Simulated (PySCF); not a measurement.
Geometry (Å), X unknown:
| atom | x | y | z |
| --- | --- | --- | --- |
| X1 | -0.02 | 0.00 | 0.00 |
| C2 | 0.01 | -0.01 | 2.17 |
| C3 | 0.03 | -0.02 | 3.40 |
| H4 | 0.06 | -0.02 | 4.48 |
| C5 | 2.02 | -0.01 | -0.73 |
| C6 | 3.18 | -0.02 | -1.13 |
| H7 | 4.20 | -0.03 | -1.49 |
| C8 | -1.03 | 1.79 | -0.71 |
| C9 | -1.60 | 2.80 | -1.11 |
| H10 | -2.09 | 3.70 | -1.46 |
| C11 | -1.04 | -1.77 | -0.73 |
| C12 | -1.60 | -2.78 | -1.15 |
| H13 | -2.09 | -3.67 | -1.52 |

Total charge 0, multiplicity 1, PBE0-D3(BJ)/def2-SVP geometry.

GIAO shieldings of the other atoms, PBE0, x2c-TZVPall-2c with free s on X and pcSseg-1 elsewhere, two-component X2C with screened spin–orbit coupling, gas phase (PySCF).

| atoms | spin-free (ppm) | with spin–orbit (ppm) |
| --- | --- | --- |
| C2/C5/C8/C11 | 44.2 | 0.7 |
| C3/C6/C9/C12 | 98.3 | 93.4 |
| H4/H7/H10/H13 | 29.44 | 29.38 |

The difference holds spin–orbit coupling.

Question: What is X, and roughly what is its own shielding with spin–orbit coupling?

Answer: X is hafnium (Hf); σ = 6044 ppm at X1. The compound is Hf(CCH)4 (C#[C][Hf]([C]#C)([C]#C)[C]#C, C8H4Hf).

Of two timed runs behind this (inputs of 13 atoms), the shorter took 2.7 min of wall time and the longer 11 min, on one thread of Arm Neoverse V1. The hosts were shared, so the times are rough.
